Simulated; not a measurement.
BFH2 (SMILES BF) moved off its minimum; all values from the program, cores frozen in correlated methods.
(charge 0, multiplicity 1)
```xyz
4

B     -0.2380    -0.3459    -0.6312
H     -1.1715    -0.3634    -1.0156
H      0.8442    -0.9395    -1.1270
F      0.1813     0.3755     0.4226
```

```json
[
 {"level": "HF/def2-TZVPP", "largest force (eV/Å)": "10.81", "on atom": "B1", "rms difference from CCSD(T)/aug-cc-pVTZ (eV/Å)": "0.362", "dipole (D)": "1.40"},
 {"level": "PBE/def2-TZVPP", "largest force (eV/Å)": "9.94", "on atom": "B1", "rms difference from CCSD(T)/aug-cc-pVTZ (eV/Å)": "0.116", "dipole (D)": "0.97"},
 {"level": "r2SCAN/def2-TZVPP", "largest force (eV/Å)": "10.15", "on atom": "B1", "rms difference from CCSD(T)/aug-cc-pVTZ (eV/Å)": "0.084", "dipole (D)": "1.06"},
 {"level": "B3LYP/def2-TZVPP", "largest force (eV/Å)": "10.03", "on atom": "B1", "rms difference from CCSD(T)/aug-cc-pVTZ (eV/Å)": "0.079", "dipole (D)": "1.11"},
 {"level": "wB97M-V/def2-TZVPP", "largest force (eV/Å)": "10.01", "on atom": "B1", "rms difference from CCSD(T)/aug-cc-pVTZ (eV/Å)": "0.087", "dipole (D)": "1.11"},
 {"level": "MP2/aug-cc-pVTZ", "largest force (eV/Å)": "10.22", "on atom": "B1", "rms difference from CCSD(T)/aug-cc-pVTZ (eV/Å)": "0.063", "dipole (D)": "1.17"},
 {"level": "CCSD(T)/aug-cc-pVTZ", "largest force (eV/Å)": "10.14", "on atom": "B1", "rms difference from CCSD(T)/aug-cc-pVTZ (eV/Å)": "0.000", "dipole (D)": "1.16"}
]
```

The differences count from one level among others, with limits of its own. Forces at CCSD(T)/aug-cc-pVTZ (eV/Å):

| atom | Fx | Fy | Fz |
|---|---|---|---|
| B1 | 9.898 | -0.496 | 2.143 |
| H2 | -6.651 | 0.008 | -2.275 |
| H3 | -2.153 | 0.616 | 0.439 |
| F4 | -1.094 | -0.128 | -0.307 |
